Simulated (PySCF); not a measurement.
Distorted geometries of Lu(CN)3

Lu(CN)3 (singlet in the valence; each metal's 4f electrons, 14 of them, lie in its core potential, out of spins and levels). PySCF 2.14.0, RKS r2SCAN, Lu lcecp-1-SVP with ECP60, C def2-SVP, N def2-SVP; non-relativistic Hamiltonian with scalar-relativistic core potentials where named; density fitting; no spin-orbit coupling. Relaxed geometry:

```xyz
7

Lu    0.0000    0.0000    0.0000
C     2.2952    0.0000    0.0000
N     3.4664    0.0000    0.0000
C    -1.1476    1.9877    0.0000
N    -1.7332    3.0020    0.0000
C    -1.1476   -1.9877    0.0000
N    -1.7332   -3.0020    0.0000
```

**Question.** Order these distorted geometries by energy above the relaxed one, lowest first.
A.
```xyz
7

Lu   -0.0281   -0.0208    0.0030
C     2.3131    0.0138   -0.0606
N     3.4713   -0.0516    0.0299
C    -1.1750    2.0388   -0.0332
N    -1.7330    3.0227    0.0106
C    -1.1534   -2.0256    0.0216
N    -1.6948   -2.9772    0.0287
```
B.
```xyz
7

Lu    0.0016   -0.0090   -0.0019
C     2.3017    0.0014    0.0305
N     3.5169    0.0032   -0.0273
C    -1.1598    2.0040   -0.0202
N    -1.7391    2.9730   -0.0349
C    -1.1722   -1.9624    0.0069
N    -1.7491   -3.0103    0.0468
```
C.
```xyz
7

Lu    0.0157   -0.0576    0.0109
C     2.3690   -0.0779   -0.0368
N     3.4811   -0.0235   -0.0852
C    -1.2086    1.9698   -0.1131
N    -1.7125    2.8600    0.0410
C    -1.2485   -1.7917    0.1367
N    -1.6962   -2.8791    0.0466
```

**Answer.** B (0.27 eV), A (0.54 eV), C (1.92 eV).

**Question.** Which forces (eV/Å) act in the one that lies 0.27 eV up?

**Answer.** 
```
Lu  -0.02  0.47  0.00
C    4.49 -0.03 -0.24
N   -4.56  0.00  0.23
C    3.02 -5.08  0.07
N   -2.87  4.81 -0.07
C   -1.37 -2.58  0.11
N    1.31  2.41 -0.10
```
Forces carry noise of the integration grid, about 0.01 to 0.03 eV/Å.

No frequency check is given that shows the relaxed geometry to be a minimum. An lcecp potential fixes the number of 4f electrons, so in runs with it no electron can move into or out of that shell.

Timing: 3 timed runs behind this (inputs of 7 atoms) took 7.6 to 36 s of wall time each, on 2 threads of Arm Neoverse V1. The hosts were shared, so the times are rough.
